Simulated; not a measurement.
Reactions of `C[SiH](S)N[SiH3]`.

Isolated molecules relaxed with PBE0-D4/def2-TZVP; ΔE leaves out vibrations. CCSD(T)/CBS is the MP2 limit (def2-TZVPP, def2-QZVPP) plus CCSD(T) − MP2 in def2-TZVPP, frozen cores. This one scheme is used for every species. Functionals use def2-TZVPP. B3LYP here is the variant with VWN-RPA as its local correlation; programs differ in this. One conformer a species, not always the lowest.

```
                                                                        reaction  CCSD(T)/CBS(def2) (kJ/mol)
                     `C[SiH](S)N[SiH3]` + `CSCS` → `CSC([SiH3])S` + `C[SiH](N)S`                          67
               `C[SiH](S)N[SiH3]` + `c1cc[nH]c1` → `Cn1cccc1` + `[SiH3]N[SiH2]S`                          67
                          `C[SiH](S)N[SiH3]` + CH₃OH → `CO[SiH](C)S` + `N[SiH3]`                           ?
          `C[SiH](S)N[SiH3]` + `CN[SiH2]Cl` → `CN[SiH]([SiH3])Cl` + `C[SiH](N)S`                          61
                         `C[SiH](S)N[SiH3]` + `OCS` → `OCS[SiH3]` + `C[SiH](N)S`                          -4
`C[SiH](S)N[SiH3]` + `[OH][Al]([F])[F]` → `[F][Al]([F])[O][SiH3]` + `C[SiH](N)S`                         -49
                        `C[SiH](S)N[SiH3]` + `CCBS` → `CCBSC` + `[SiH3]N[SiH2]S`                          57
                         `C[SiH](S)N[SiH3]` + `FCS` → `FCS[SiH3]` + `C[SiH](N)S`                           ?
                 `C[SiH](S)N[SiH3]` + `OC(O)=S` → `OC(=S)O[SiH3]` + `C[SiH](N)S`                           ?
                 `C[SiH](S)N[SiH3]` + `O[SiH3]` → `C[SiH](S)O[SiH3]` + `N[SiH3]`                         -52
```

Q: Fill in the missing values. (Estimate.)

A: The calculation gave: `C[SiH](S)N[SiH3]` + CH₃OH → `CO[SiH](C)S` + `N[SiH3]`: -34.5 kJ/mol; `C[SiH](S)N[SiH3]` + `FCS` → `FCS[SiH3]` + `C[SiH](N)S`: +5.2 kJ/mol; `C[SiH](S)N[SiH3]` + `OC(O)=S` → `OC(=S)O[SiH3]` + `C[SiH](N)S`: -37.9 kJ/mol.

Largest T1 diagnostic: 0.016, for `OC(O)=S`.

Wall times of runs on species here (5 to 14 atoms): PBE0-D4/def2-TZVPP single point (24 runs), 0.6 to 8 s each on 2 to 4 threads, plus one NVIDIA H100 GPU for 2 of the runs; PBE0-D4/def2-TZVP vibrational analysis (16 runs), 15 s to 6.6 min each on 2 to 4 threads. They ran on various AMD EPYC, Arm Neoverse and Intel Xeon processors (where recorded). Some hosts and some GPUs were shared with other jobs. The program was a development build.
